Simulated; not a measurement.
Reactions of CH$_{8}$B$_{2}$N$_{2}$ (`BNBNC`).

Calculated with an electronic-structure code (gas phase, PBE0-D4/def2-TZVP geometries, no zero-point term in ΔE). CBS: MP2 limit from def2 TZ/QZ plus the TZ coupled-cluster correction, frozen cores. This one scheme is used for every species. Functionals use def2-TZVPP. B3LYP here is the variant with VWN-RPA as its local correlation; programs differ in this. Elements past krypton have def2 core potentials. For As, Br, Ge, Sb, Te outer-core shells are correlated without core-valence functions, which leaves a few kJ/mol of doubt a bond. Scalar relativity is left out up to krypton. One conformer a species, not always the lowest.

| reaction | CCSD(T)/CBS(def2) (kcal/mol) |
| --- | --- |
| `BNBNC` + `[SbH2][TeH]` → `[BH2][SbH][TeH]` + `CNBN` | 24.8 |
| `BNBNC` + `[CH2]1[NH][AlH]1` → `B[N]1[CH2][AlH]1` + `CNBN` | ? |
| `BNBNC` + `[SiH3]N[SiH3]` → `BN([SiH3])[SiH3]` + `CNBN` | -1.1 |
| `BNBNC` + `O[SiH2][GeH3]` → `BO[SiH2][GeH3]` + `CNBN` | -4.5 |
| `BNBNC` + `[AlH3]` → `CN[BH][AlH2]` + `BN` | 21.2 |
| `BNBNC` + HBr → `CNBBr` + `BN` | -6.0 |
| `BNBNC` + `OC[AsH2]` → `B[AsH]CO` + `CNBN` | ? |
| `BNBNC` + `CCN` → `BNCC` + `CNBN` | -8.6 |

(1) Fill in the missing values. (An estimate is asked.)

Largest T1 diagnostic: 0.015, for `[CH2]1[NH][AlH]1`.

Answers

(1) Computed: `BNBNC` + `[CH2]1[NH][AlH]1` → `B[N]1[CH2][AlH]1` + `CNBN`: -4.1 kcal/mol; `BNBNC` + `OC[AsH2]` → `B[AsH]CO` + `CNBN`: +22.5 kcal/mol.

Wall times of runs on species here (2 to 13 atoms): PBE0-D4/def2-TZVPP single point (19 runs), 0.35 to 7 s each; PBE0-D4/def2-TZVP vibrational analysis (18 runs), 3.5 s to 3.5 min each. They ran on 2 to 4 threads of various AMD EPYC, Arm Neoverse and Intel Xeon processors (where recorded). Some hosts were shared, and the program was a development build.
